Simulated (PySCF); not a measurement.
Isomers of C4HF5, mass 144.000 u with the commonest isotopes. Method used: B3LYP/def2-SVPD in PySCF (dipole) on a GFN2-xTB geometry, gas phase. One conformer each, none proved a minimum here; rigid rotors.

Question: Order these by rotational constant A, smallest first.
A. `FC1=C(F)C(F)(F)[C@@H]1F`
B. `C#CC(F)(F)C(F)(F)F`
C. `[F:1]/[CH:2]=[C:3](/[F:4])[C:5]([F:6])=[C:7]([F:8])[F:9]` with C2–C3–C5–F6 -148°
D. `FC(F)(F)C1=CC1(F)F`
E. `F[C@@]1(C(=C1)F)C(F)(F)F`

Answer: A (1910 MHz), C (2024 MHz), B (2203 MHz), E (2499 MHz), D (2960 MHz).

Question: Order these by rotational constant C, largest first.
A. `C#CC(F)(F)C(F)(F)F`
B. `FC1=C(F)C(F)(F)[C@@H]1F`
C. `FC(F)(F)C1=CC1(F)F`
D. `[F:1]/[CH:2]=[C:3](/[F:4])[C:5]([F:6])=[C:7]([F:8])[F:9]` with C2–C3–C5–F6 -148°
E. `FC1=C[C@@]1(F)C(F)(F)F`

Answer: A (1315 MHz), E (1163 MHz), B (1078 MHz), C (994.1 MHz), D (903.2 MHz).

Question: Order these by dipole moment, smallest first.
A. `FC1=C(F)C(F)(F)[C@@H]1F`
B. `C1(C(F)(F)F)=CC1(F)F`
C. `FC1=C[C@@]1(F)C(F)(F)F`
D. `[F:1]/[CH:2]=[C:3](/[F:4])[C:5]([F:6])=[C:7]([F:8])[F:9]` with C2–C3–C5–F6 -148°

Answer: D (1.38 D), A (1.62 D), B (2.53 D), C (2.71 D).

| SMILES | point group | Ia (u·Å²) | Ib (u·Å²) | Ic (u·Å²) | κ | μa (D) | μb (D) | μc (D) |
| --- | --- | --- | --- | --- | --- | --- | --- | --- |
| FC(F)(F)C1=CC1(F)F | Cs | 170.71 | 501.70 | 508.38 | -0.99 | 0.12 | 0.00 | 2.53 |
| C#CC(F)(F)C(F)(F)F | Cs | 229.40 | 332.35 | 384.30 | -0.54 | 2.10 | 1.51 | 0.00 |
| FC1=C(F)C(F)(F)[C@@H]1F | C1 | 264.65 | 312.68 | 468.63 | 0.29 | 1.00 | 0.03 | 1.27 |
| FC1=C[C@@]1(F)C(F)(F)F | C1 | 202.24 | 392.62 | 434.67 | -0.81 | 1.86 | 0.15 | 1.96 |
| F/C=C(/F)C(F)=C(F)F | C1 | 249.69 | 352.73 | 559.52 | -0.06 | 1.06 | 0.86 | 0.21 |

Run times: 5 timed runs behind this (TDDFT B3LYP/def2-SVPD; inputs of 10 atoms) took 33 to 75 s of wall time each (median 34 s), on one thread of Arm Neoverse N1 or Arm Neoverse V2 (where recorded). Some hosts were shared, so the times are rough.
